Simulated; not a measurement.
Results of a calculation; reference values are marked as such.
All-electron atom: No LXXV in [Ar] 3d10. Level of theory: Dirac Kohn-Sham, LB94 model potential, spin-unpolarised, spherical densities, finite nucleus; Fermi nuclear charge, rms radius 5.9 fm (estimated from 0.836 A^(1/3) + 0.57 fm) (a radial shooting solver on a logarithmic mesh with Libxc functionals). Some entries of the table are withheld. Estimate them.

orbital  occ.  eigenvalue (eV)  <r^2> (bohr^2)
1s1/2       2        -155285.6             (1)
2s1/2       2        -34421.04        0.002764
2p1/2       2        -33590.36             (2)
2p3/2       4        -27014.51             (3)
3s1/2       2        -12549.03         0.01745
3p1/2       2        -12167.98             (4)
3p3/2       4        -10545.98             (5)
3d3/2       4        -9963.663             (6)
3d5/2       6        -9649.330             (7)
4s1/2       0        -6361.983         0.06563
4p1/2       0        -6195.816         0.06280
4p3/2       0        -5597.527         0.07744

Answer. 
(1) 1s1/2 <r^2> (bohr^2): 0.0001923
(2) 2p1/2 <r^2> (bohr^2): 0.001844
(3) 2p3/2 <r^2> (bohr^2): 0.002982
(4) 3p1/2 <r^2> (bohr^2): 0.01537
(5) 3p3/2 <r^2> (bohr^2): 0.02076
(6) 3d3/2 <r^2> (bohr^2): 0.01521
(7) 3d5/2 <r^2> (bohr^2): 0.01659

The run behind this needed 0.08 s on one thread (processor not recorded).
